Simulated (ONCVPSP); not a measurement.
Before and after: ONCV potential for Lr

Lr, optimised norm-conserving Vanderbilt (ONCV), made with ONCVPSP 4.0.1 (PBE, fully relativistic). Core [Xe] 4f14 5d10, reference 5f13 6s2 6p6 6d1 7s2 7p1. Waves: 6s+7s: rc 1.85 bohr, ncon 4, nbas 8, qcut 5.1 1/bohr, 2 projectors; 6p+7p: rc 2.20 bohr, ncon 4, nbas 8, qcut 5.6 1/bohr, 2 projectors; 6d: rc 2.50 bohr, ncon 4, nbas 8, qcut 3.3 1/bohr, 2 projectors, debl 2.3 Ha; 5f: rc 0.90 bohr, ncon 5, nbas 9, qcut 12.4 1/bohr, 2 projectors, debl 2.5 Ha. Local part: polynomial inside 0.85 bohr (lpopt 5, dvloc0 1 Ha). Core correction: Teter function, fcfact 3.5, rcfact 1.5.

Open shells are filled in proportion to 2j + 1.

Change: local potential polynomial inside 0.85 bohr (lpopt 5, dvloc0 4 Ha).

Cutoffs: the cutoffs (Ha) at which the residual kinetic energy of the hardest occupied pseudo-wave falls to 1 and 0.1 mHa per electron; they do not see the model core or the augmentation charge, which bear on the density cutoff. Errors are all-electron minus pseudo energies relative to the spin-unpolarised reference configuration.

Task: What does the change do?

Result: The potential gets neither clearly harder nor softer (348 Ha and 411 Ha → 348 Ha and 411 Ha); the bound ghosts move from d, p, s to d, f, p, s; of the 4 tests that both files solve, the error grows in 3 and shrinks in 0 by more than 15 % and 0.3 meV (median size 58.9 → 71.6 meV). In the separable form a ghost depends on how the local part lies against the semilocal potential of the channel, so the choice of the local part can create or remove one.

```tsv
quantity	base	changed
cutoff, loose	348 Ha	348 Ha
cutoff, tight	411 Ha	411 Ha
bound ghosts	s, p3/2, p1/2, d3/2	s, p3/2, p1/2, d3/2, f5/2
GHOST(+) flags under 300 eV	d5/2 at 153.7 eV	d5/2 at 188.2 eV
error for 5f14 6s2 6p6 6d0 7s2 7p1, meV [ΔE -12.96 eV]	-66	-78
error for 5f14 6s2 6p6 6d0 7s2 7p0, meV [ΔE -8.95 eV]	-65	-78
error for 5f14 6s2 6p6 6d0 7s1 7p0, meV [ΔE 5.87 eV]	-53	-65
error for 5f13 6s2 6p6 6d1 7s2 7p0, meV [ΔE 4.29 eV]	0.0	0.0
s: phases at 1.88 bohr within 0.05 rad from the reference energy up to (Ha; the scan ends near 5)	4.5	5.0
p3/2: phases at 2.24 bohr within 0.05 rad from the reference energy up to (Ha; the scan ends near 5)	to the end of the scan	to the end of the scan
p1/2: phases at 2.24 bohr within 0.05 rad from the reference energy up to (Ha; the scan ends near 5)	to the end of the scan	to the end of the scan
d5/2: phases at 2.54 bohr within 0.05 rad from the reference energy up to (Ha; the scan ends near 5)	to the end of the scan	to the end of the scan
d3/2: phases at 2.54 bohr within 0.05 rad from the reference energy up to (Ha; the scan ends near 5)	to the end of the scan	to the end of the scan
f7/2: phases at 0.91 bohr within 0.05 rad from the reference energy up to (Ha; the scan ends near 5)	to the end of the scan	to the end of the scan
f5/2: phases at 0.91 bohr within 0.05 rad from the reference energy up to (Ha; the scan ends near 5)	to the end of the scan	to the end of the scan
rms error of d²Exc/dni dnj with the model core, mHa	2.48	2.48
```

 A true bound ghost makes a file unfit for plane-wave use even where its test errors are small: the radial tests pick states by their node count and pass the ghost by.

Of two timed runs behind this, the shorter took 9.9 s of wall time and the longer 10 s, on one thread (processor not recorded).
